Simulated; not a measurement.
The gradient vanishes at this geometry of [H3OSi]+.

```xyz
5

O      1.0255    -0.3196    -0.2786
Si    -0.4981     0.0530    -0.0490
H      1.7805    -0.1171     0.3087
H     -0.9313     0.7968     1.1586
H     -1.3767    -0.4129    -1.1399
```
Charge +1, spin multiplicity 1.

**Question.** Minimum or saddle, according to PBE-D3(BJ)/def2-TZVP, restricted?

**Answer.** Minimum. Vibrational wavenumbers (cm⁻¹): 572, 598, 688, 737, 898, 1047, 2220, 2301, 3672. The finite-difference Hessian keeps the D3 coordination weights fixed.
